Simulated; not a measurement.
Minus the highest occupied eigenvalue as an estimate of the ionisation energy, At80+ to At84+. The LB94 potential has the -1/r tail that LDA and GGA lack but no energy functional. Method: Dirac Kohn-Sham, LB94 model potential, spin-unpolarised, spherical densities, finite nucleus; open shells fill j = l - 1/2 first; Fermi nuclear charge, rms radius 5.5391 fm; computed with a radial shooting solver on a logarithmic mesh with Libxc functionals.

At80+: configuration [He] 2s2 2p1; HOMO 2p1/2; -e(HOMO) (eV) 26089; <r> (bohr) 0.0497; IE, NIST (eV) 26090; kind theory
At81+: configuration [He] 2s2; HOMO 2s1/2; -e(HOMO) (eV) 26791; <r> (bohr) 0.0611; IE, NIST (eV) 26730; kind theory
At82+: configuration [He] 2s1; HOMO 2s1/2; -e(HOMO) (eV) 27169; <r> (bohr) 0.0609; IE, NIST (eV) 27139.0; kind theory
At83+: configuration [He]; HOMO 1s1/2; -e(HOMO) (eV) 108188; <r> (bohr) 0.0152; IE, NIST (eV) 107930.0; kind theory
At84+: configuration 1s1; HOMO 1s1/2; -e(HOMO) (eV) 109689; <r> (bohr) 0.0151; IE, NIST (eV) 109887; kind theory

Reference values: NIST Atomic Spectra Database (exp. = measured, semi-emp. = semi-empirical, theory = theoretical value adopted there). Spin polarisation and multiplet splitting are left out.

Beside tabulated values, note that spin-unpolarised runs miss the spin-polarisation part of the exchange energy of open shells.

Cost: 5 timed runs behind this took 0.04 to 0.08 s of wall time each (median 0.06 s), on one thread (processor not recorded).
